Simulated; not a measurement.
A set of 12 reactions (ligand exchange), with CCSD(T)/CBS values in kJ/mol:

```tsv
reaction	ΔE
`CS[SiH2][AlH][NH2]` + `CNC` → `C[N](C)[AlH][NH2]` + `CS[SiH3]`	-78.8
`[NH2][Al]([OH])[SiH3]` + CH₃NH₂ → `C[NH][Al]([NH2])[OH]` + SiH₄	-71.6
`O[SiH2]O` + `CN[SiH3]` → `CN([SiH3])[SiH2]O` + H₂O	33.6
`C[N]([GeH3])[InH2]` + `C[SeH]` → `C[Se][InH2]` + `C[NH][GeH3]`	-79.4
`F[SiH]1[SiH2][GeH2]1` + HCl → `Cl[SiH]1[SiH2][GeH2]1` + H–F	21.0
`FC[SiH]([SiH3])S` + NH₃ → `N[SiH]([SiH3])S` + `CF`	-69.6
`[NH2][Cd][O][SiH3]` + H–F → `[F][Cd][O][SiH3]` + NH₃	-35.1
`N[Si](O)(O)F` + H₂Se → `O[Si](O)(F)[SeH]` + NH₃	13.8
`C[N](C)[K]` + NH₃ → `[NH2][K]` + `CNC`	-2.3
`[NH2][Zn][SH]` + CH₃SH → `C[S][Zn][SH]` + NH₃	-70.9
`[CH3][Ga]([Cl])[C]#N` + HCl → `N#[C][Ga]([Cl])[Cl]` + CH₄	-103.6
`BO[SiH2]SC` + NH₃ → `BO[SiH2]N` + CH₃SH	0.1
```

Calculated with an electronic-structure code (gas phase, PBE0-D4/def2-TZVP geometries, no zero-point term in ΔE). CBS: MP2 limit from def2 TZ/QZ plus the TZ coupled-cluster correction, frozen cores. This one scheme is used for every species. Functionals use def2-TZVPP. B3LYP here is the variant with VWN-RPA as its local correlation; programs differ in this. def2 core potentials past Kr. For Cd, Ga, Ge, In, K, Se outer-core shells are correlated without core-valence functions, which leaves a few kJ/mol of doubt a bond. Scalar relativity is left out up to krypton. One conformer a species, not always the lowest.

(1) Give the mean, mean absolute and largest difference (level minus CCSD(T)/CBS, kJ/mol) for: PBE-D4, ωB97M-V, PBE, r2SCAN, PBE0, B3LYP, MP2/def2-TZVPP, SCS-MP2/def2-TZVPP, CCSD/def2-TZVPP, CCSD(T)/def2-TZVPP, MP2/def2-QZVPP, SCS-MP2/def2-QZVPP, MP2/CBS(def2), CCSD/CBS(def2). (Estimate.)

The largest T1 diagnostic in the set is 0.016, for `[F][Cd][O][SiH3]` (customary mark 0.02).

CCSD(T)/CBS is a level of theory with its own doubt, and the functionals carry their triple-zeta basis error, so these figures describe this set and don't rank the functionals.

Answers

(1) The calculation gave: 
```json
{"level": "PBE-D4", "mean": "3.5", "mean absolute": "7.3", "largest": "21.1"}
{"level": "ωB97M-V", "mean": "-0.9", "mean absolute": "3.6", "largest": "-6.9"}
{"level": "PBE", "mean": "3.9", "mean absolute": "7.8", "largest": "23.3"}
{"level": "r2SCAN", "mean": "0.2", "mean absolute": "4.8", "largest": "-9.7"}
{"level": "PBE0", "mean": "1.5", "mean absolute": "6.2", "largest": "17.2"}
{"level": "B3LYP", "mean": "0.1", "mean absolute": "7.2", "largest": "18.0"}
{"level": "MP2/def2-TZVPP", "mean": "0.1", "mean absolute": "5.1", "largest": "15.0"}
{"level": "SCS-MP2/def2-TZVPP", "mean": "-0.3", "mean absolute": "5.9", "largest": "-10.6"}
{"level": "CCSD/def2-TZVPP", "mean": "1.1", "mean absolute": "3.8", "largest": "7.8"}
{"level": "CCSD(T)/def2-TZVPP", "mean": "2.0", "mean absolute": "3.2", "largest": "6.5"}
{"level": "MP2/def2-QZVPP", "mean": "-1.2", "mean absolute": "4.4", "largest": "10.8"}
{"level": "SCS-MP2/def2-QZVPP", "mean": "-1.5", "mean absolute": "4.5", "largest": "-10.6"}
{"level": "MP2/CBS(def2)", "mean": "-1.9", "mean absolute": "4.2", "largest": "9.8"}
{"level": "CCSD/CBS(def2)", "mean": "-0.9", "mean absolute": "2.5", "largest": "-4.0"}
```

Wall-clock times of runs on species here (2 to 14 atoms): PBE-D4/def2-TZVPP single point (39 runs), 0.2 to 10 s each on 2 to 4 threads, plus one NVIDIA H100 GPU for 2 of the runs; B97M-V/def2-TZVPP single point (36 runs), 0.45 to 33 s each on 2 to 4 threads, plus one NVIDIA H100 GPU for one of the runs; wB97M-V/def2-TZVPP single point (39 runs), 0.55 to 40 s each on 2 to 4 threads, plus one NVIDIA H100 GPU for 2 of the runs; MP2/def2-QZVPP single point (27 runs), 4.9 to 56 s each on 2 to 4 threads, plus one NVIDIA H100 GPU for 2 of the runs; PBE0-D4/def2-TZVP relaxation (39 runs), 0.65 s to 6.5 min each on 2 to 4 threads, plus one NVIDIA H100 GPU for 2 of the runs; PBE0-D4/def2-TZVP vibrational analysis (36 runs), 0.8 s to 7.5 min each on 2 to 4 threads, plus one NVIDIA H100 GPU for one of the runs. They ran on various AMD EPYC, Arm Neoverse and Intel Xeon processors (where recorded). Some hosts and some GPUs were shared with other jobs. The program was a development build.
